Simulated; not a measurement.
Coulomb parameter of the 5f shell of the plutonium ion Pu2+ in the model configuration [Rn] 5f5 7p1, as a second difference U = [E(n + 0.5) + E(n - 0.5) - 2 E(n)] / (0.5)^2 with all orbitals relaxed. "Bare": the charge of the atom changes with n. "Screened": the 7p shell takes up the change at fixed total charge, which measures U(5f,5f) + U(7p,7p) - 2 U(5f,7p). Calculated with a radial shooting solver on a logarithmic mesh with Libxc functionals: scalar-relativistic Kohn-Sham, PBE, spin-unpolarised, spherical densities, point nucleus.

case              configuration  E - E(n) (eV)
start              [Rn] 5f5 7p1          0.000
bare +0.5        [Rn] 5f5.5 7p1         -9.211
bare -0.5        [Rn] 5f4.5 7p1         12.471
screened +0.5  [Rn] 5f5.5 7p0.5         -4.360
screened -0.5  [Rn] 5f4.5 7p1.5          5.580

U(bare) = 13.042 eV, U(screened by 7p) = 4.881 eV, against the Slater integral F0(5f,5f) = 19.100 eV with frozen orbitals.

Run times: 5 timed runs behind this took 0.22 to 0.37 s of wall time each (median 0.23 s), on one thread (processor not recorded).
